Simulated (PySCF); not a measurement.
## Variants of one PySCF input: InSn

Base input, run as `OMP_NUM_THREADS=1 python input.py` with PySCF 2.14:

```python
from pyscf import gto, scf, mp

mol = gto.M(
    atom='In 0 0 0; Sn 0 0 2.74',
    basis='sbkjc',
    ecp={'In': 'sbkjc', 'Sn': 'sbkjc'},
    charge=0,
    spin=3,
    symmetry=True,
    verbose=3,
)
mf = scf.UHF(mol)
mf.kernel()
mp.MP2(mf).kernel()
mf.dip_moment()
print('orbital energies (hartree):', [e[max(0, n-3):n+3].round(4) for e, n in zip(mf.mo_energy, mol.nelec)])
```

Base result: E(SCF) = -191.551641 Eh, E(MP2) − E(SCF) = -0.21485 Eh, ⟨S²⟩ = 3.767, μz(SCF) = -2.81 D. The bond length is a typed value, not an optimised one. No search for the lowest solution was made.

Hardware: Arm Neoverse N1, 1 thread, shared host. Wall time 1.6 s, peak memory 0.12 GiB.

Each row names what differs from the base; energies in brackets are changes from the base.

| change | result | wall time (s) |
| --- | --- | --- |
| spin (2S): 3 → 5 | not converged: SCF | 2.2 |
| electric field along z (a.u.): none → 0.2; point-group symmetry: on → off [unsound on purpose] [may be another electronic state] | E(SCF) = -194.024842 Eh (-67.2992 eV), E(MP2) − E(SCF) = -0.20718 Eh, ⟨S²⟩ = 3.764, μz(SCF) = 53.30 D | 1.6 |
| frozen orbitals: 0 → 49 [unsound on purpose] | stops with ValueError (zero-size array to reduction operation maximum which has no identity) after the SCF | 1.5 |
| geometry: bond 2.74 → bond 2.822 | E(SCF) = -191.554506 Eh (-0.0780 eV), E(MP2) − E(SCF) = -0.21330 Eh, ⟨S²⟩ = 3.768, μz(SCF) = -3.14 D | 1.6 |
| basis set: sbkjc → def2-svp [with its own core potential] | E(SCF) = -402.583474 Eh, E(MP2) − E(SCF) = -0.16434 Eh, ⟨S²⟩ = 3.770, μz(SCF) = -2.18 D | 2.1 |
| smearing width (hartree): none → 0.005; step after the SCF: mp2 → none [smearing does not keep the typed spin] | E(SCF) = -191.415202 Eh (+3.7127 eV), μz(SCF) = -0.29 D | 1.3 |
| SCF type: UHF → RHF [runs as restricted open-shell] | E(SCF) = -191.548749 Eh (+0.0787 eV), E(MP2) − E(SCF) = -0.21653 Eh, μz(SCF) = -2.66 D | 1.5 |
| spin (2S): 3 → 4 [unsound on purpose] | stops with RuntimeError (Electron number 25 and spin 4 are not consistent) | 0.91 |
| damping: none → 0.8 | E(SCF) = -191.551641 Eh (+0.0000 eV), E(MP2) − E(SCF) = -0.21485 Eh, ⟨S²⟩ = 3.767, μz(SCF) = -2.81 D | 1.6 |
| basis set: sbkjc → lanl2dz [with its own core potential] | E(SCF) = -5.051804 Eh, E(MP2) − E(SCF) = -0.03403 Eh, ⟨S²⟩ = 3.766, μz(SCF) = -2.45 D | 1.3 |
| spin-free X2C: off → on [unsound on purpose] | stops with NotImplementedError | 0.99 |
| charge: 0 → -1; spin (2S): 3 → 4 [no diffuse functions for the anion] | not converged: SCF | 2.2 |
| step after the SCF: mp2 → tdhf; number of roots: default → 6 | E(SCF) = -191.551641 Eh (+0.0000 eV), ⟨S²⟩ = 3.767, μz(SCF) = -2.81 D, first excitations without spin–orbit coupling 1.99, 1.99, 2.74, 2.74, 2.80 eV | 4.7 |
| geometry: bond 2.74 → bond 25 [unsound on purpose] | not converged: SCF | 2 |
| initial guess: minao → huckel | stops with AttributeError ('tuple' object has no attribute 'shape') | 1 |
| cycle limit: 50 → 8 | not converged: SCF | 1.7 |
| frozen orbitals: 0 → 5 | E(SCF) = -191.551641 Eh (+0.0000 eV), E(MP2) − E(SCF) = -0.10858 Eh, ⟨S²⟩ = 3.767, μz(SCF) = -2.81 D | 1.5 |
| functional: none (Hartree–Fock) → wb97x; SCF type: UHF → UKS; step after the SCF: mp2 → analyze | E(SCF) = -192.540370 Eh, ⟨S²⟩ = 3.756, μz(SCF) = -2.38 D | 5.7 |
| DIIS space: default → off [unsound on purpose] | the SCF does not converge, then it stops with AttributeError (module 'numpy.linalg' has no attribute 'linalg'. Did you mean: '_linalg'?) after the SCF | 2.4 |
| step after the SCF: mp2 → casci; SCF type: UHF → ROHF; active space: default → 3 electrons in 4 orbitals | stops with PointGroupSymmetryError (Incomplete 2D-irrep orbitals for cylindrical symmetry.) after the SCF | 1.5 |
